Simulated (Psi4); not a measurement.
**How methods differ on SnHSCl (SMILES [SH][Sn][Cl])**

SnHSCl: 4 atoms, total charge 0, spin state singlet. As SMILES, `[SH][Sn][Cl]`. The coordinates come from a PBE0-D4/def2-TZVP relaxation.

```xyz
4

S     0.1857    1.4885   -0.4097
Sn   -1.3957   -0.3517   -0.3418
Cl    0.0888   -1.9503    0.6078
H     1.1767    0.7533    0.1234
```

Each level gives the energy change with the S1–Sn2 bond stretched from 2.427 to 2.791 Å (eV). The values are calculated.

| level | kind | program | value (eV) | CPU time (all runs) |
| --- | --- | --- | --- | --- |
| BHLYP/def2-SVP (core potential) (restricted) | global hybrid | Psi4 | 0.43 | 31 s |
| M06-2X/def2-SVP (core potential) (restricted) | hybrid meta-GGA | Psi4 | 0.42 | 71 s |
| PBE0/def2-SVP (core potential) (restricted) | global hybrid | Psi4 | 0.42 | 37 s |
| TPSSh/def2-SVP (core potential) (restricted) | hybrid meta-GGA | Psi4 | 0.36 | 55 s |
| HSE06/def2-SVP (core potential) (restricted) | range-separated hybrid | Psi4 | 0.41 | 51 s |
| wB97X-V/def2-SVP (core potential) (restricted) | range-separated hybrid | Psi4 | 0.51 | 91 s |
| DSD-PBEP86/def2-SVP (core potential, density fitting for correlation) (restricted) | double hybrid | Psi4 | 0.45 | 19 s |
| MP3/def2-SVP (core potential) (restricted) | perturbation theory | Psi4 | 0.47 | 13 s |

The first shape isn't each level's own minimum. The values span 0.36 to 0.51 eV. In the correlated wave-function rows the outer d shell of Sn is correlated, in sets not made for it. CPU times are rough (shared hosts, several kinds of processor and program).

Hardware for the timed runs behind this: one thread of AMD EPYC 7R43 (Zen 3) or Intel Xeon at 2.5 GHz (Skylake/Cascade Lake). The machines were shared with other jobs.
